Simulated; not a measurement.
Results of a calculation; reference values are marked as such.
Problem. Numerical settings for neutral thorium, [Rn] 6d2 7s2. Level of theory: Dirac Kohn-Sham, PBE, spin-unpolarised, spherical densities, point nucleus; open shells fill j = l - 1/2 first (a radial shooting solver on a logarithmic mesh with Libxc functionals). The defaults (mesh step 0.008 in ln r, mesh end at 40 bohr or more with all orbitals vanishing there, Anderson mixing 0.5 over 9 steps, residual threshold near 1e-9 with the energy settled to 1e-9 hartree or 1e-11 of itself, here a cap of 52 iterations) give E = -26536.545 hartree and 6d3/2 at -3.257 eV in 15 iterations. Run on one thread of a shared host, so times are rough (Arm Neoverse V2): 0.2 s of CPU time, 0.2 s wall, 15 iterations on 2728 mesh points. One setting is changed at a time: mesh step in ln r 0.02; mesh step in ln r 0.003; mesh step in ln r 0.05; mesh end (bohr) 8; mesh end (bohr) 20; residual threshold 1e-05; residual threshold 0.1; mixing 0.2; linear mixing, mixing 0.2; linear mixing, mixing 1; mixing history 3; iteration cap 2. Which runs fail to converge, and which converge to a wrong energy?

Solution. Not converged within the cap: linear mixing, mixing 0.2; linear mixing, mixing 1; iteration cap 2. Settings that end as converged yet miss the energy by more than 1 mhartree: mesh end (bohr) 8 (+0.0197 hartree).
